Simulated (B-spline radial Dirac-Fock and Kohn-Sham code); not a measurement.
**Pa⁷⁰⁺: scattering cross sections and density moments**

System: protactinium as Pa⁷⁰⁺ in the configuration [Ar] 3d3.

Calculated with an atomic code on a B-spline grid, using Dirac-Fock orbitals of the configuration average with a finite nucleus.

- Sum of ⟨r⟩: 1.997 bohr
- Sum of ⟨r²⟩: 0.2790 bohr²
- Sum of ⟨1/r⟩: 564.64 per bohr
- Langevin diamagnetic susceptibility: -0.221 × 10⁻⁶ cm³/mol
- Lamb shielding (α²/3)Σ⟨1/r⟩: 10020 ppm

Coherent scattering is the Thomson cross section weighted by f₀², without anomalous dispersion; incoherent scattering is Klein-Nishina weighted by S. The Lamb formula is the non-relativistic shielding expression. Electron correlation is left out. A dash stands where the photon energy is too low for the impulse approximation behind that column.

```tsv
hν (keV)	coherent (b)	incoherent (b)	incoherent per electron (b)
2	292.6	–	–
5	288.8	–	–
8.0478	281.7	–	–
20	232.5	–	–
100	46.67	5.978	0.285
200	15.88	6.534	0.311
500	3.258	5.525	0.263
1000	0.8885	4.261	0.203
```

Incoherent scattering overtakes coherent scattering between 200 and 500 keV.
